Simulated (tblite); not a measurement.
Compound: C₆H₆BN₃O₂S.
Bonds: N1–C2, C2–O3 (double), C2–N4, N4–N5, N5–C6 (double), C6–C7, C7–C8 (aromatic), C8–C9 (aromatic), C9–S10 (aromatic), S10–C11 (aromatic), C11–B12, B12–O13, N4–B12, C7–C11 (aromatic). Hydrogens: H14, H15 on N1; H16 on C6; H17 on C8; H18 on C9; H19 on O13.

Computed with GFN2-xTB (tblite), gas phase: L-BFGS steps from a force-field or distance-geometry start until the largest atomic force falls under 0.01 eV/Å.

Step 28: E = -1016.8639 eV
```
atom  x, y, z in Å  |  force x, y, z in eV/Å
N1     -3.2715    0.7713    0.5595    0.024   0.038   0.023
C2     -2.6252   -0.3054    0.0881    0.051   0.044  -0.007
O3     -3.1637   -1.3282   -0.2893    0.234   0.003   0.014
N4     -1.2202   -0.1335    0.0575   -0.143  -0.089  -0.074
N5     -0.8024    1.0771    0.5189   -0.122  -0.221  -0.015
C6      0.4444    1.3759    0.5400   -0.081  -0.016   0.086
C7      1.4915    0.5372    0.0602   -0.008  -0.093   0.081
C8      2.8923    0.7617    0.0607    0.032  -0.011   0.058
C9      3.5730   -0.2764   -0.4794   -0.048  -0.038  -0.091
S10     2.5303   -1.5364   -1.0279    0.102  -0.176   0.069
C11     1.1371   -0.6961   -0.4686    0.075  -0.098  -0.057
B12    -0.3188   -1.1786   -0.4348   -0.051   0.105  -0.012
O13    -0.7035   -2.4095   -0.7709    0.108   0.098  -0.132
H14    -2.6912    1.5445    0.8472   -0.061   0.077   0.023
H15    -4.2706    0.7894    0.6268   -0.054  -0.059  -0.009
H16     0.6490    2.3366    0.9815    0.157   0.159  -0.040
H17     3.3603    1.6308    0.4770    0.027   0.164   0.008
H18     4.6329   -0.3938   -0.5950   -0.019   0.057  -0.023
H19    -1.6534   -2.5574   -0.7590   -0.221   0.054   0.098
```

Step 29: E = -1016.8738 eV
```
atom  x, y, z in Å  |  force x, y, z in eV/Å
N1     -3.2736    0.7712    0.5593   -0.030  -0.037   0.006
C2     -2.6262   -0.3069    0.0931    0.133   0.020  -0.063
O3     -3.1562   -1.3347   -0.2855    0.129   0.051   0.047
N4     -1.2226   -0.1368    0.0598   -0.040  -0.064  -0.103
N5     -0.7997    1.0737    0.5128   -0.080  -0.141   0.039
C6      0.4489    1.3690    0.5350   -0.131  -0.034   0.113
C7      1.4983    0.5279    0.0642   -0.080  -0.068   0.061
C8      2.8981    0.7651    0.0577   -0.044  -0.036   0.096
C9      3.5795   -0.2720   -0.4836   -0.032  -0.010  -0.048
S10     2.5414   -1.5413   -1.0248    0.080  -0.121   0.110
C11     1.1431   -0.7085   -0.4579    0.060  -0.081  -0.103
B12    -0.3214   -1.1815   -0.4348    0.042   0.040   0.022
O13    -0.7215   -2.4083   -0.7716   -0.102   0.126  -0.142
H14    -2.6934    1.5458    0.8456   -0.092   0.054   0.015
H15    -4.2745    0.7781    0.6241    0.011  -0.014   0.007
H16     0.6549    2.3295    0.9753    0.150   0.180  -0.045
H17     3.3572    1.6402    0.4781    0.009   0.075  -0.050
H18     4.6414   -0.3777   -0.5915   -0.019   0.014  -0.063
H19    -1.6833   -2.5235   -0.7627    0.035   0.045   0.099
```

Question: Estimate the geometry and energy of step 30. (The exact step hangs on the optimiser's Hessian estimate; all steps are aligned on step 29, rigid shifts and turns removed.)

Answer: E = -1016.8808 eV, largest force 0.368 eV/Å
```
atom  x, y, z in Å  |  force x, y, z in eV/Å
N1     -3.2788    0.7728    0.5606   -0.042  -0.099  -0.013
C2     -2.6260   -0.3030    0.0951    0.128  -0.035  -0.101
O3     -3.1475   -1.3348   -0.2857    0.003   0.072   0.075
N4     -1.2259   -0.1365    0.0593    0.099   0.005  -0.087
N5     -0.7982    1.0711    0.5100   -0.052  -0.013   0.095
C6      0.4510    1.3646    0.5348   -0.074  -0.030   0.117
C7      1.5026    0.5200    0.0695   -0.114  -0.031   0.034
C8      2.9028    0.7655    0.0573   -0.116  -0.057   0.104
C9      3.5821   -0.2715   -0.4884   -0.014   0.031   0.016
S10     2.5479   -1.5494   -1.0201    0.051  -0.043   0.133
C11     1.1469   -0.7174   -0.4518    0.023  -0.036  -0.106
B12    -0.3253   -1.1791   -0.4383    0.126  -0.012   0.022
O13    -0.7345   -2.4000   -0.7845    0.323   0.131  -0.117
H14    -2.7059    1.5521    0.8491   -0.105   0.032   0.007
H15    -4.2809    0.7647    0.6205    0.045   0.024   0.020
H16     0.6648    2.3278    0.9713    0.096   0.107  -0.071
H17     3.3572    1.6469    0.4770   -0.019  -0.028  -0.101
H18     4.6451   -0.3693   -0.5915   -0.013  -0.018  -0.092
H19    -1.6869   -2.5151   -0.7518   -0.346   0.002   0.063
```

The energy changes by -0.0069 eV. The first-order estimate −F·Δx gives -0.0131 eV and the mean of the old and new forces, exact on a quadratic surface, -0.0069 eV. The step makes an angle of 60° with the force vector and moves no atom by more than 0.020 Å.

The cost below is that of the whole relaxation. Time: 1.0 s. Hardware: an Intel Xeon 6975P-C with one thread (shared host).
